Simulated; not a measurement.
Reactions of C₃H₈Ge (`CC=[CH][GeH3]`).

Calculated with an electronic-structure code (gas phase, PBE0-D4/def2-TZVP geometries, no zero-point term in ΔE). CCSD(T)/CBS is the MP2 limit (def2-TZVPP, def2-QZVPP) plus CCSD(T) − MP2 in def2-TZVPP, frozen cores. This one scheme is used for every species. Double bonds are as drawn, so ΔE can hold a change between cis and trans. DFT in def2-TZVPP. B3LYP here is the variant with VWN-RPA as its local correlation; programs differ in this. For Ge outer-core shells are correlated without core-valence functions, which leaves a few kJ/mol of doubt a bond. Scalar relativity is left out up to krypton. Each species was taken in one conformer, which may not be the lowest.

| reaction | PBE0-D4 (kJ/mol) | B2PLYP (kJ/mol) | B3LYP-D4 (kJ/mol) | CCSD(T)/CBS(def2) (kJ/mol) |
| --- | --- | --- | --- | --- |
| `C/C=[CH]/[GeH3]` + `C=C[SiH2]S` → `C=C[SiH2][S][GeH3]` + `C=CC` | -66 | -59 | -65 | -62 |
| `C/C=[CH]/[GeH3]` → `C=CC` + `[GeH2]` | 164 | 149 | 140 | 160 |
| `C/C=[CH]/[GeH3]` → `[CH3][GeH]1[CH2][CH2]1` | 15 | 29 | 36 | 19 |
| `C/C=[CH]/[GeH3]` + H–F → `F/C=[CH]/[GeH3]` + CH₄ | 26 | 22 | 20 | 36 |
| `C/C=[CH]/[GeH3]` + H₂ → `C=[CH][GeH3]` + CH₄ | -52 | -59 | -56 | -54 |
| `C/C=[CH]/[GeH3]` → `C=[C](C)[GeH3]` | 4 | 5 | 3 | 2 |

Largest T1 diagnostic: 0.012, for `F/C=[CH]/[GeH3]`.

Wall times of runs on species here: PBE0-D4/def2-TZVP vibrational analysis (10 runs), 0.15 s to 3.6 min each. They ran on 2 to 4 threads of AMD EPYC 7B13 or Arm Neoverse V1 (where recorded), plus one NVIDIA H100 GPU for one of the runs. Some shared hosts and GPUs; development build.
